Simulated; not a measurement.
Charge is removed step by step from the 4d down level of Rn, starting from [Kr] 4d(up 5, down 5) 4f14 5s2 5p6 5d10 6s2 6p6. Calculated with a radial shooting solver on a logarithmic mesh with Libxc functionals: scalar-relativistic Kohn-Sham, PBE, spin-polarised, spherical densities, point nucleus.

removed (e)	E - E(0) (eV)	eigenvalue (eV)	E minus straight line (eV)
0	0.000	-519.32	0.000
0.1	52.004	-522.36	-1.397
0.2	104.31	-525.42	-2.490
0.3	156.93	-528.50	-3.275
0.4	209.85	-531.61	-3.752
0.5	263.09	-534.74	-3.917
0.6	316.64	-537.89	-3.769
0.7	370.51	-541.05	-3.305
0.8	424.69	-544.24	-2.523
0.9	479.19	-547.45	-1.422
1	534.01	-550.68	0.000

Removing the whole electron costs 534.01 eV by Delta-SCF, against 519.32 eV from minus the eigenvalue at the starting occupation. Slater's transition state (half an electron removed) gives 534.74 eV. Integrating minus the eigenvalue over the occupation (Janak's theorem) gives 534.82 eV. In this scalar-relativistic scheme the density is built from large components alone, so the theorem holds only approximately. The mean slope of the eigenvalue, de/dn, is 31.4 eV per electron.

Timing: 11 timed runs behind this needed 0.32 to 0.34 s of wall time each (median 0.33 s), on one thread (processor not recorded).
